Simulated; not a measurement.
Basis-set extrapolation for `CO[Si](OC)(OC)SC` (PBE0-D4/def2-TZVP geometry, frozen core). Multiplicity 1, RHF reference.

```
                       def2-TZVPP    def2-QZVPP
                 HF  -1069.858711  -1069.898223
    MP2 correlation     -1.693926     -1.821630
CCSD(T) correlation     -1.835298       not run
```

Energies in hartree. Use E(X) = E(∞) + A·exp(−7.88·√X) for Hartree–Fock and E(X) = E(∞) + B·X^(−2.97) for correlation, with X = 3 and 4, and add CCSD(T) minus MP2 of the smaller set to the MP2 limit.

**Question.** What is the CCSD(T) energy at the basis-set limit?

**Answer.** HF limit: -1069.898223 + (-0.039512) × 0.13774 = -1069.90367. MP2 limit: -1.821630 + (-0.127704) × 0.74074 = -1.91623. Higher-order term: -1.835298 − (-1.693926) = -0.14137. Total: -1071.96127 hartree, 701.7 kJ/mol below CCSD(T)/def2-TZVPP.

Wall times of runs on this molecule (21 atoms): PBE0-D4/def2-TZVPP single point, 4.7 s; CCSD(T)/def2-TZVPP single point, 47 s. They ran on one NVIDIA H100 GPU, with 6 threads (processor not recorded). Some GPUs were shared with other jobs. The program was a development build.
